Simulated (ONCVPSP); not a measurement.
# Before and after: ONCV potential for neptunium

```
Element                 : Np
Generator               : ONCVPSP 4.0.1
Type                    : optimised norm-conserving Vanderbilt (ONCV)
Functional              : PBEsol
Relativity              : scalar-relativistic
Frozen core             : [Xe] 4f14 5d10
Valence charge          : 15
Reference configuration : 5f4 6s2 6p6 6d2 7s1
Partial waves           : 6s+7s: rc 2.55 bohr, ncon 3, nbas 7, qcut 4.3 1/bohr, 2 projectors; 6p: rc 2.00 bohr, ncon 4, nbas 8, qcut 4 1/bohr, 2 projectors, debl 1.1 Ha; 6d: rc 3.30 bohr, ncon 3, nbas 7, qcut 3.9 1/bohr, 2 projectors, debl 1.8 Ha; 5f: rc 1.35 bohr, ncon 4, nbas 7, qcut 8.1 1/bohr, 2 projectors, debl 0.5 Ha
Local potential         : polynomial inside 1.05 bohr (lpopt 5, dvloc0 1 Ha)
Core correction         : Teter function, parameters optimised by the program
```

All-electron outer shells of the reference configuration (PBEsol, scalar-relativistic, ld1.x):

| shell | level (eV) | outermost node (bohr) | outermost maximum (bohr) |
| --- | --- | --- | --- |
| 5d | -103.80 | 0.42 | 0.78 |
| 6s | -49.16 | 0.76 | 1.32 |
| 6p | -23.23 | 0.87 | 1.58 |
| 7s | -4.02 | 1.71 | 3.46 |
| 5f | -3.49 | 0.43 | 1.02 |
| 6d | -1.84 | 1.05 | 2.41 |

Change: all radii but the core radius scaled by about 0.78 (s 1.98, p 1.56, d 2.56, f 1.06 bohr); local potential polynomial inside 0.82 bohr (lpopt 5, dvloc0 1 Ha).

Cutoffs: the cutoffs (Ha) at which the residual kinetic energy of the hardest occupied pseudo-wave falls to 1 and 0.1 mHa per electron; they do not see the model core or the augmentation charge, which bear on the density cutoff. Errors are all-electron minus pseudo energies relative to the spin-unpolarised reference configuration.

Problem. Predict the effect on cutoff, ghosts and configuration errors.

Solution. The potential gets harder (102 Ha and 118 Ha → 168 Ha and 191 Ha); the bound ghosts move from p, s to d, f, p, s; of the 4 tests that both files solve, the error grows in 0 and shrinks in 1 by more than 15 % and 0.3 meV (median size 5.9 → 4.4 meV). A smaller radius makes the pseudo-wave follow the all-electron one further in, where it bends more sharply, so more plane waves are needed.

| quantity | base | changed |
| --- | --- | --- |
| cutoff, loose | 102 Ha | 168 Ha |
| cutoff, tight | 118 Ha | 191 Ha |
| loose cutoff by channel | s 5.8 Ha, p 27 Ha, d 4.8 Ha, f 102 Ha | s 9.2 Ha, p 52 Ha, d 4.8 Ha, f 168 Ha |
| bound ghosts | s, p | s, p, d, f |
| GHOST(+) flags under 300 eV | d at 42.2 eV, f at 110.1 eV | s at 39.0 eV |
| error for 5f4 6s2 6p6 6d1 7s2, meV [ΔE -2.12 eV] | -6.7 | -4.1 |
| error for 5f4 6s2 6p6 6d1 7s1, meV [ΔE 4.74 eV] | -5.1 | -4.6 |
| error for 5f4 6s2 6p6 6d1 7s0, meV [ΔE 16.97 eV] | -7.6 | -7.5 |
| error for 5f4 6s2 6p6 6d1 7s0 7p1, meV [ΔE 8.90 eV] | -3.8 | -3.5 |
| rms error of d²Exc/dni dnj with the model core, mHa | 1.34 | 0.87 |

 A true bound ghost makes a file unfit for plane-wave use even where its test errors are small: the radial tests pick states by their node count and pass the ghost by.

Run times: of two timed runs behind this, the shorter took 16 s of wall time and the longer 17 s, on one thread (processor not recorded).
